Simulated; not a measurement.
Reactions of C$_{2}$H$_{7}$ClN$_{2}$Si, SMILES `C=C[Si](N)(N)Cl`.

Gas-phase electronic energies from the program, PBE0-D4/def2-TZVP geometries. CCSD(T)/CBS adds triple-zeta CCSD(T) − MP2 to the extrapolated MP2 energy (def2 sets, frozen cores). This one scheme is used for every species. DFT in def2-TZVPP. For Br, Ga, Se outer-core shells are correlated without core-valence functions, which leaves a few kJ/mol of doubt a bond. Scalar relativity is left out up to krypton. Each species was taken in one conformer, which may not be the lowest. Close contacts that the SMILES don't draw, and that count in the energies: Br···B 2.66 Å in `B[SiH](F)Br`.

```json
{"reaction": "`C=C[Si](N)(N)Cl` + `N[Si](O)(F)F` → `N[Si](N)(F)Cl` + `C=C[Si](N)(O)F`", "MP2/CBS(def2) (kJ/mol)": "5", "PBE-D4 (kJ/mol)": "0", "CCSD/CBS(def2) (kJ/mol)": "3"}
{"reaction": "`C=C[Si](N)(N)Cl` + `COC1CO1` → `C=C[Si](N)(Cl)OC` + `NC1CO1`", "MP2/CBS(def2) (kJ/mol)": "-42", "PBE-D4 (kJ/mol)": "-38", "CCSD/CBS(def2) (kJ/mol)": "-41"}
{"reaction": "`C=C[Si](N)(N)Cl` + `CC[SiH2]Br` → `CC[Si](N)(N)Cl` + `C=C[SiH2]Br`", "MP2/CBS(def2) (kJ/mol)": "1", "PBE-D4 (kJ/mol)": "1", "CCSD/CBS(def2) (kJ/mol)": "1"}
{"reaction": "`C=C[Si](N)(N)Cl` + `C[SiH](F)CO` → `C=C[Si](N)(N)O` + `C[SiH](F)CCl`", "MP2/CBS(def2) (kJ/mol)": "-44", "PBE-D4 (kJ/mol)": "-30", "CCSD/CBS(def2) (kJ/mol)": "-42"}
{"reaction": "`C=C[Si](N)(N)Cl` + `N#CBCl` → `N#C[Si](N)(N)Cl` + `C=CBCl`", "MP2/CBS(def2) (kJ/mol)": "-29", "PBE-D4 (kJ/mol)": "-25", "CCSD/CBS(def2) (kJ/mol)": "-30"}
{"reaction": "`C=C[Si](N)(N)Cl` + `NC[SeH]` → `N[SiH](N)Cl` + `C=CC(N)[SeH]`", "MP2/CBS(def2) (kJ/mol)": "19", "PBE-D4 (kJ/mol)": "22", "CCSD/CBS(def2) (kJ/mol)": "23"}
{"reaction": "`C=C[Si](N)(N)Cl` + `CBCC` → `C=C[SiH](N)Cl` + `CCBCN`", "MP2/CBS(def2) (kJ/mol)": "164", "PBE-D4 (kJ/mol)": "148", "CCSD/CBS(def2) (kJ/mol)": "158"}
{"reaction": "`C=C[Si](N)(N)Cl` + CH₃SH → `C=CSC` + `N[SiH](N)Cl`", "MP2/CBS(def2) (kJ/mol)": "36", "PBE-D4 (kJ/mol)": "29", "CCSD/CBS(def2) (kJ/mol)": "40"}
{"reaction": "`C=C[Si](N)(N)Cl` + `[NH2][Ga]([NH2])[F]` → `C=C[Si](N)(N)F` + `[NH2][Ga]([NH2])[Cl]`", "MP2/CBS(def2) (kJ/mol)": "-77", "PBE-D4 (kJ/mol)": "-72", "CCSD/CBS(def2) (kJ/mol)": "-84"}
{"reaction": "`C=C[Si](N)(N)Cl` + `B[SiH](F)Br` → `N[Si](N)(Cl)Br` + `B[SiH](F)C=C`", "MP2/CBS(def2) (kJ/mol)": "3", "PBE-D4 (kJ/mol)": "13", "CCSD/CBS(def2) (kJ/mol)": "-3"}
```

(1) Give the CCSD(T)/CBS values in the same order. (Best estimate.)

Largest T1 diagnostic: 0.014, for `N#CBCl`.

## Answers

(1) The calculation gave: 3, -41, 1, -42, -28, 22, 158, 39, -81, 1 kJ/mol.

Wall-clock times of runs on species here (5 to 15 atoms): PBE-D4/def2-TZVPP single point (30 runs), 0.4 to 7.5 s each on 2 to 4 threads, plus one NVIDIA H100 GPU for 5 of the runs; PBE0-D4/def2-TZVPP single point (30 runs), 0.35 to 7 s each on 2 to 4 threads, plus one NVIDIA H100 GPU for 5 of the runs; PBE0-D4/def2-TZVP relaxation (30 runs), 2.7 to 64 s each on 2 to 4 threads, plus one NVIDIA H100 GPU for 5 of the runs; CCSD(T)/def2-TZVPP single point (30 runs), 1.4 s to 16 min each on 2 to 4 threads, plus one NVIDIA H100 GPU for 5 of the runs; PBE0-D4/def2-TZVP vibrational analysis (19 runs), 7.5 s to 3.8 min each on 2 to 4 threads. They ran on various AMD EPYC, Arm Neoverse and Intel Xeon processors (where recorded). Some hosts and some GPUs were shared, and the program was a development build.
